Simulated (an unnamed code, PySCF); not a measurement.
C2H6ClFSi2, SMILES F[C@H]1C[SiH2][Si@H]1Cl. Atoms are numbered in the order given.

```xyz
12

F      0.3054    -2.3809    -0.4742
C     -0.2296    -1.1763    -0.8883
C     -1.6236    -0.8780    -0.3022
Si    -1.6196     1.0413    -0.4814
Si     0.6537     0.4708    -0.4052
Cl     1.3168     0.3779     1.5701
H     -0.2981    -1.1968    -1.9954
H     -1.5995    -1.0937     0.7802
H     -2.4426    -1.4604    -0.7515
H     -2.2646     1.7920     0.6284
H     -2.1349     1.5152    -1.7980
H      1.7781     0.9501    -1.2538
```

Coordinates come from a B3LYP-D3(BJ)/def2-SVP optimisation. The structure was generated by enumeration; whether it is a known compound was not checked.

Two levels are set side by side: PBE-D3(BJ)/def2-SVP (unnamed code) and B3LYP-D3(BJ)/def2-SVP (unnamed code). Each level has its own optimised geometry; the coordinates shown are those of the second. Frequencies come from the Hessian of PySCF at each geometry. Differences are taken from unrounded values.

```tsv
quantity	B3LYP-D3(BJ)	PBE-D3(BJ)	PBE-D3(BJ) minus B3LYP-D3(BJ)
mean bond length (Å)	1.583	1.591	0.008
bond F1–C2 (Å)	1.382	1.386	0.004
bond C2–C3 (Å)	1.541	1.542	0.001
bond C2–Si5 (Å)	1.930	1.940	0.010
bond C3–Si4 (Å)	1.928	1.933	0.005
bond Si4–Si5 (Å)	2.345	2.349	0.004
bond Si5–Cl6 (Å)	2.086	2.090	0.005
bond C2–H7 (Å)	1.109	1.120	0.010
bond C3–H8 (Å)	1.104	1.112	0.008
bond C3–H9 (Å)	1.101	1.109	0.008
bond Si4–H10 (Å)	1.487	1.500	0.013
bond Si4–H11 (Å)	1.491	1.504	0.013
bond Si5–H12 (Å)	1.488	1.503	0.015
highest harmonic wavenumber (cm⁻¹)	3113	3057	-57
mean harmonic wavenumber (cm⁻¹)	1092	1059	-34
zero-point energy (kcal/mol)	46.84	45.41	-1.44
```

Exact exchange shortens and stiffens bonds; PBE has none. Differences between two approximate levels are no errors against the true value.
